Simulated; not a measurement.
Consider the redistribution: `C=C[SiH2]Br` + `CO[Si](C)(N)O` → `C=C[SiH2]N` + `CO[Si](C)(O)Br`.

Calculated with an electronic-structure code (gas phase, PBE0-D4/def2-TZVP geometries, no zero-point term in ΔE). CCSD(T)/CBS adds triple-zeta CCSD(T) − MP2 to the extrapolated MP2 energy (def2 sets, frozen cores). For Br outer-core shells are correlated without core-valence functions, which leaves a few kJ/mol of doubt a bond. Scalar relativity is left out up to krypton. Each species was taken in one conformer, which may not be the lowest.

```json
{"level": "HF/def2-TZVPP", "ΔE (eV)": "0.08"}
{"level": "CCSD(T)/def2-TZVPP", "ΔE (eV)": "0.06"}
```

**Question.** What does CCSD(T)/CBS give? (Estimate.)

**Answer.** Computed: +0.05 eV. The listed levels differ from it by 0.03, 0.01 eV.

Largest T1 diagnostic among the species: 0.011.

CCSD(T)/CBS has its own doubt, a few kJ/mol and more with outer-core shells, so smaller differences from it don't rank the levels.

Wall-clock times of runs on species here: PBE0-D4/def2-TZVP vibrational analysis (2 runs), 88 s to 5.3 min each. They ran on 2 to 4 threads of Intel Xeon at 2.6 GHz (where recorded). Some shared hosts; development build.
